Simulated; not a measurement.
The numbers below are computed, except where a source is named.
Ag, configuration [Ar] 3d10 4s2 4p4 4d10 5s1 5p2 (not the ground configuration).

Code: a radial shooting solver on a logarithmic mesh with Libxc functionals. Model: non-relativistic Kohn-Sham, PBE, spin-polarised, spherical densities, point nucleus; open shells are filled with parallel spins first (spin-orbit coupling, left out, can overturn this in heavy ions); relativity is left out, which matters for an element this heavy.

Energy parts (hartree):
| part | energy |
|---|---|
| total | -5195.13226 |
| kinetic | 5192.97307 |
| electron-nucleus | -12349.15379 |
| Hartree | 2106.05734 |
| exchange-correlation | -145.00888 |

Orbitals (lengths in bohr, moments of r in powers of bohr; <r^-3> diverges for s and p1/2):
orbital  occ.  eigenvalue (hartree)  <r^-3>
1s up       1             -902.1276       -
1s down     1             -902.1084       -
2s up       1             -130.6229       -
2s down     1             -130.6112       -
2p up       3             -121.6068    3323
2p down     3             -121.5883    3322
3s up       1             -24.34851       -
3s down     1             -24.32908       -
3p up       3             -20.71300   584.8
3p down     3             -20.69071   584.8
3d up       5             -13.98822   91.16
3d down     5             -13.96553   91.21
4s up       1              -3.78828       -
4s down     1              -3.69696       -
4p up       3              -2.62643   100.6
4p down     1              -2.53927   99.74
4d up       5              -0.74865   10.30
4d down     5              -0.67283   10.13
5s up       1              -0.32478       -
5s down     0              -0.25016       -
5p up       2              -0.13744   6.049

The highest occupied level is 5p up at -3.740 eV. The configuration is held as typed, so some empty levels lie below it. The electron density at the nucleus is 7.285e+04 e/bohr^3. Virial ratio -V/T = 2.00042. Spin moment in Bohr magnetons: 5. Summed over all electrons, <r^2> = 65.33 bohr^2, which gives a Langevin (diamagnetic) susceptibility term of -51.7 x 10^-6 cm^3/mol.

The calculation behind this took 0.26 s on one thread (processor not recorded).
